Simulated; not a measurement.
Results of a calculation; reference values are marked as such.
The rhenium ion Re2.5+, 72.5 electrons, occupied as [Xe] 4f14 6s(up 0.5, down 0.5) 5d(up 3, down 0.5) (fractional occupations, a model configuration). Code: a radial shooting solver on a logarithmic mesh with Libxc functionals. Model: scalar-relativistic Kohn-Sham, PBE, spin-polarised, spherical densities, finite nucleus; Fermi nuclear charge, rms radius 5.3698 fm.

Normalised radial functions P(r) = r R(r), r in bohr:

```
   r/bohr * 6s down (the largest magnitude, 0.726, reaches the edge; | marks zero)
 0.001413                             |*
 0.001915                             | *
 0.002575                             | *
 0.003462                             | *
 0.004692                             |  *
 0.006308                             |  *
 0.008481                             |  *
  0.01149                             | *
  0.01545                             | *
  0.02078                             *
  0.02816                           * |
  0.03786                         *   |
   0.0509                         *   |
  0.06898                          *  |
  0.09274                             |*
   0.1247                             |    *
    0.169                             |    *
   0.2272                            *|
   0.3054                     *       |
    0.414                      *      |
   0.5566                             |   *
   0.7483                             |             *
    1.014                             |         *
    1.363                      *      |
    1.833      *                      |
    2.484  *                          |
     3.34          *                  |
    4.491                     *       |
    6.086                           * |
    8.183                             *
```

6s down: eigenvalue -25.233 eV, 5 radial nodes at r = 0.0214, 0.0854, 0.221, 0.505, 1.22 bohr, <r> = 2.59 bohr, 90 % of the charge inside 3.71 bohr.

The calculation behind this took 0.4 s of wall time on one thread (processor not recorded).
